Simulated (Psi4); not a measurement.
H2AsF3Sn, singlet, at the geometry of the source list (core potentials on Sn).

Input for Psi4:
```
memory 2 GB

molecule mol {
0 1
  F    -1.968700   -0.540700    1.769600
  Sn   -0.834400   -0.057600    0.142800
  F    -1.573800    1.659800   -0.662700
  F    -1.157700   -1.483900   -1.270100
  As    1.711400    0.145500    0.704400
  H     1.834600    1.197400   -0.363600
  H     1.988600   -0.920400   -0.320400
}

set basis def2-svpd
set reference rks

energy('pbe')
print_variables()
```

Q: What is the computed total energy (PBE/def2-SVPD in Psi4)?

A: -2749.902147 Ha

Q: What number of basis functions does PBE/def2-SVPD give?

A: 155

Q: Give the nuclear repulsion energy at the level PBE/def2-SVPD.

A: 500.8090 Eh

Q: What is the computed dipole moment (PBE/def2-SVPD)?

A: 5.54 D
